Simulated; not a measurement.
Np62+, configuration [Ar] 3d10 4s2 4p1.

All-electron calculation, scalar-relativistic Kohn-Sham, LDA (Slater exchange, VWN5 correlation), spin-polarised, spherical densities, finite nucleus; open shells are filled with parallel spins first (spin-orbit coupling, left out, can overturn this in heavy ions); Fermi nuclear charge, rms radius 5.7436 fm. Program: a radial shooting solver on a logarithmic mesh with Libxc functionals.

Energy parts (eV):
part                       energy
total                  -692169.60
kinetic                 830932.82
electron-nucleus      -1624090.27
Hartree                 109577.17
exchange-correlation     -8589.32

Orbitals (lengths in bohr, moments of r in powers of bohr; r(max) is where P^2 peaks):
orbital  occ.  eigenvalue (eV)    r(max)  <1/r>
1s up       1        -122782.6  0.007979  124.9
1s down     1        -122780.9  0.007979  124.9
2s up       1        -26117.06   0.04750  29.51
2s down     1        -26116.03   0.04750  29.51
2p up       3        -22296.02   0.04065  24.53
2p down     3        -22294.64   0.04066  24.53
3s up       1        -9248.323    0.1334  11.08
3s down     1        -9246.747    0.1334  11.08
3p up       3        -8176.793    0.1358  9.689
3p down     3        -8175.016    0.1358  9.691
3d up       5        -7301.455    0.1104  8.981
3d down     5        -7299.869    0.1104  8.982
4s up       1        -4570.898    0.2798  5.459
4s down     1        -4563.278    0.2797  5.463
4p up       1        -4165.807    0.2928  4.934
4p down     0        -4158.046    0.2927  4.935

The highest occupied level is 4p up at -4165.8 eV. The electron density at the nucleus is 7.447e+06 e/bohr^3 (large components only). Spin moment in Bohr magnetons: 1. For comparison, the ionisation energy in NIST's Atomic Spectra Database is 4441 eV (theoretical). In exact Kohn-Sham theory the highest level is minus the ionisation energy; the functional's error, spin-orbit coupling or QED terms that a run lacks, the filling of open shells and the uncertainty of a tabulated value can all part the two. The density falls to 0.001 e/bohr^3 at r = 0.72 bohr. The spin density at the nucleus is -106.05 e/bohr^3 (1s -51.46, 2s 12.31, 3s -12.12, 4s -54.79). Summed over all electrons, <r^2> = 0.7045 bohr^2, which gives a Langevin (diamagnetic) susceptibility term of -0.558 x 10^-6 cm^3/mol.

Run time: the calculation behind this took 0.17 s of wall time on one thread (processor not recorded).
